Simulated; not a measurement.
Values are calculated unless marked as measured or tabulated.
Neutral flerovium, configuration [Rn] 5f14 6d10 7s2 7p2 (a chosen configuration; the ground configuration is not known).

Level of theory: scalar-relativistic Kohn-Sham, SCAN, spin-polarised, spherical densities, finite nucleus; open shells are filled with parallel spins first (spin-orbit coupling, left out, can overturn this in heavy ions); meta-GGA in the generalised Kohn-Sham scheme; Fermi nuclear charge, rms radius 6.1 fm (estimated from 0.836 A^(1/3) + 0.57 fm) (a radial shooting solver on a logarithmic mesh with Libxc functionals).

Energy parts (hartree):
part                        energy
total                  -49238.2723
kinetic                 66245.1298
electron-nucleus      -132182.1285
Hartree                 17405.8725
exchange-correlation     -707.1461

Orbitals (lengths in bohr, moments of r in powers of bohr):
| orbital | occ. | eigenvalue (hartree) | <r^2> | <r^4> |
|---|---|---|---|---|
| 1s up | 1 | -7424.036 | 0.0001318 | 5.537e-08 |
| 1s down | 1 | -7424.036 | 0.0001318 | 5.537e-08 |
| 2s up | 1 | -1526.955 | 0.001909 | 6.638e-06 |
| 2s down | 1 | -1526.955 | 0.001909 | 6.638e-06 |
| 2p up | 3 | -1131.503 | 0.002034 | 8.420e-06 |
| 2p down | 3 | -1131.503 | 0.002034 | 8.420e-06 |
| 3s up | 1 | -411.8471 | 0.01248 | 0.0002375 |
| 3s down | 1 | -411.8466 | 0.01248 | 0.0002375 |
| 3p up | 3 | -306.4384 | 0.01525 | 0.0003651 |
| 3p down | 3 | -306.4380 | 0.01525 | 0.0003651 |
| 3d up | 5 | -244.7036 | 0.01311 | 0.0002979 |
| 3d down | 5 | -244.7033 | 0.01311 | 0.0002979 |
| 4s up | 1 | -119.1364 | 0.05573 | 0.004421 |
| 4s down | 1 | -119.1360 | 0.05573 | 0.004421 |
| 4p up | 3 | -85.03183 | 0.07143 | 0.007364 |
| 4p down | 3 | -85.03158 | 0.07143 | 0.007364 |
| 4d up | 5 | -61.46439 | 0.07727 | 0.009011 |
| 4d down | 5 | -61.46405 | 0.07727 | 0.009011 |
| 4f up | 7 | -39.96633 | 0.06962 | 0.008116 |
| 4f down | 7 | -39.96591 | 0.06962 | 0.008116 |
| 5s down | 1 | -31.52750 | 0.2143 | 0.06343 |
| 5s up | 1 | -31.52708 | 0.2143 | 0.06341 |
| 5p down | 3 | -20.18329 | 0.2890 | 0.1169 |
| 5p up | 3 | -20.18166 | 0.2890 | 0.1168 |
| 5d down | 5 | -11.51729 | 0.3685 | 0.1976 |
| 5d up | 5 | -11.51589 | 0.3685 | 0.1975 |
| 6s down | 1 | -5.94090 | 0.8767 | 1.073 |
| 6s up | 1 | -5.93369 | 0.8736 | 1.063 |
| 5f up | 7 | -3.63626 | 0.5230 | 0.4484 |
| 5f down | 7 | -3.63557 | 0.5232 | 0.4494 |
| 6p down | 3 | -2.86469 | 1.376 | 2.720 |
| 6p up | 3 | -2.84986 | 1.373 | 2.710 |
| 6d down | 5 | -0.64014 | 2.696 | 12.02 |
| 6d up | 5 | -0.63904 | 2.775 | 12.95 |
| 7s up | 1 | -0.57715 | 5.424 | 45.11 |
| 7s down | 1 | -0.55682 | 5.229 | 41.26 |
| 7p up | 2 | -0.13927 | 14.49 | 354.5 |

The highest occupied level is 7p up at -3.790 eV. The spin density at the nucleus is -124.4 e/bohr^3 (1s -1.9, 2s 0.9, 3s 1.8, 4s 2.1, 5s 9.7, 6s 44.9, 7s -181.9). The density falls to 0.001 e/bohr^3 at r = 4.85 bohr.

The calculation behind this took 0.33 s of wall time on one thread (processor not recorded).
